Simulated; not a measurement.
All-electron atom: Am VII in [Rn] 5f2 7p1 (not the ground configuration).

All-electron calculation, scalar-relativistic Kohn-Sham, r2SCAN, spin-polarised, spherical densities, finite nucleus; open shells are filled with parallel spins first (spin-orbit coupling, left out, can overturn this in heavy ions); meta-GGA in the generalised Kohn-Sham scheme; Fermi nuclear charge, rms radius 5.9048 fm. Program: a radial shooting solver on a logarithmic mesh with Libxc functionals.

Energy parts (eV):
part                       energy
total                  -826162.73
kinetic                 983885.03
electron-nucleus      -2094314.00
Hartree                 297783.33
exchange-correlation    -13517.09

Orbitals (lengths in bohr, moments of r in powers of bohr):
orbital  occ.  eigenvalue (eV)      <r^2>
1s up       1        -125632.1  0.0002390
1s down     1        -125632.1  0.0002390
2s up       1        -23898.13   0.003553
2s down     1        -23898.13   0.003553
2p up       3        -19651.18   0.003232
2p down     3        -19651.16   0.003232
3s up       1        -6184.336    0.02273
3s down     1        -6183.901    0.02273
3p up       3        -5010.463    0.02469
3p down     3        -5010.006    0.02469
3d up       5        -4036.728    0.02065
3d down     5        -4036.378    0.02065
4s up       1        -1684.651     0.1041
4s down     1        -1684.431     0.1042
4p up       3        -1300.215     0.1224
4p down     3        -1300.064     0.1224
4d up       5        -928.0287     0.1331
4d down     5        -927.8388     0.1331
4f up       7        -540.8989     0.1298
4f down     7        -540.5165     0.1298
5s up       1        -452.7702     0.4375
5s down     1        -451.4655     0.4362
5p up       3        -331.5844     0.5529
5p down     3        -329.8299     0.5510
5d up       5        -206.0363     0.7396
5d down     5        -203.9122     0.7380
5f up       2         -87.9367      1.324
5f down     0         -85.7036      1.333
6s up       1        -133.3768      1.850
6s down     1        -131.7581      1.879
6p up       3         -98.7053      2.521
6p down     3         -97.6440      2.546
7p up       1         -44.8447      9.807

The highest occupied level is 7p up at -44.845 eV. The configuration is held as typed, so some empty levels lie below it. Summed over all electrons, <r^2> = 47.48 bohr^2, which gives a Langevin (diamagnetic) susceptibility term of -37.6 x 10^-6 cm^3/mol. Spin moment in Bohr magnetons: 3. The electron density at the nucleus is 8.75e+06 e/bohr^3 (large components only). The spin density at the nucleus is 8.86 e/bohr^3 (1s -0.89, 2s -0.12, 3s -11.60, 4s 16.32, 5s -48.38, 6s 53.53). The density falls to 0.001 e/bohr^3 at r = 4.03 bohr.

Run time: the run behind this took 0.44 s of wall time on one thread (processor not recorded).
